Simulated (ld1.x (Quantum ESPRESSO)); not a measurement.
PBE PAW dataset for silver (Ag), scalar-relativistic all-electron reference.

* Element: Ag
* Generator: ld1.x (Quantum ESPRESSO) 7.5
* Type: PAW
* Functional: PBE
* Relativity: scalar-relativistic
* Frozen core: [Ar] 3d10 4s2
* Valence charge: 17
* Reference configuration: 4p6 4d10 5s0.5 5p0.5
* Partial waves: 5s (bound): rcut 1.90, rcutus 2.55 bohr; 5s channel at 0.95 Ry: rcut 1.90, rcutus 2.55 bohr; 4p (bound): rcut 1.80, rcutus 1.90 bohr; 5p (bound): rcut 1.80, rcutus 1.90 bohr; 4d (bound): rcut 1.10, rcutus 1.35 bohr; 4d channel at 2.3 Ry: rcut 1.10, rcutus 1.35 bohr
* Local potential: all-electron potential smoothed inside 1.30 bohr (lloc = -1)
* Core correction: a·sin(br)/r model core, default radius (ld1.x builds one for every PAW set, though the input has nlcc=.false.)
* Augmentation charge: PSQ, inside the norm-conserving radii

All-electron outer shells of the reference configuration (PBE, scalar-relativistic, ld1.x):

```tsv
shell	level (eV)	outermost node (bohr)	outermost maximum (bohr)
3d	-359.52	–	0.27
4s	-96.14	0.44	0.82
4p	-59.66	0.44	0.88
4d	-8.51	0.43	1.04
5s	-5.15	1.11	2.46
5p	-1.27	1.25	3.67
```

(1) What does a ghost test show?

(2) Is the overlap operator S = 1 + Σ q|β⟩⟨β| positive definite (Bessel basis up to 400 Ry)?

Results:

(1) Ghost state, extra bound levels that the all-electron valence spectrum of the same l lacks: s at -351.2 eV (p not tested). A true bound ghost makes a file unfit for plane-wave use.

(2) No: its lowest eigenvalue is -0.491, in the p channel, so the generalised eigenproblem breaks down once the basis is large enough.

Its largest configuration-test error is +12 meV (4p6 4d10 5s0 5p0). Test run stopped at test 3 of 7 (negative rho).

Its overlap operator is not positive definite in a basis up to 400 Ry (lowest eigenvalue p -0.49), so the file is unfit for use: the generalised eigenproblem breaks down once the basis is large enough, and its test numbers describe a broken file.

Cost: the calculation behind this needed 1.7 s of wall time on one thread (processor not recorded).
